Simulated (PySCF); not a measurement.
The scaffold NC-X carries different groups X. Gas-phase values, no solvent. One relaxed conformer stands for each flexible species; it need not be the lowest. Strings in code marks are SMILES. All members: neutral, multiplicity 1. Level: B3LYP-D3(BJ)/def2-TZVP (PySCF), beside PBE-D3(BJ)/def2-TZVP // B3LYP-D3(BJ)/def2-TZVP (PySCF) at the same geometries. B3LYP has the VWN-RPA correlation part, as in Gaussian. 

```
species        HOMO–LUMO gap, PBE (eV)  HOMO–LUMO gap, B3LYP-D3(BJ) (eV)
-------------  -----------------------  --------------------------------
`CSC#N`                           4.58                              6.33
`N#[C][AlH2]`                     4.60                              6.27
`N#CS`                            5.02                              6.77
`C#CC#N`                          5.25                              6.94
`CN(C)C#N`                        5.68                              7.25
`N#CC1CC1`                        6.76                              8.49
`N#[C][GeH3]`                     7.15                          withheld
```

Problem. Fit y = a + b·x, y being the HOMO–LUMO gap at the first level, to the 6 complete rows by least squares, with x = the PBE value in eV. Give a, b and the rms residual, and predict the withheld value.

Solution. Means of the 6 rows: x̄ = 5.315, ȳ = 7.0083 eV. Σ(x − x̄)² = 3.3639 and Σ(x − x̄)(y − ȳ) = 3.3305, so b = 0.990 and a = ȳ − b·x̄ = 1.746 eV. The rms residual is 0.062 eV. At x = 7.15 the line gives 8.82 eV, outside the range of the fitted rows. The run for `N#[C][GeH3]` gave 8.96 eV, so the line is off by 0.14 eV, more than twice the rms residual.

Codes: PySCF.
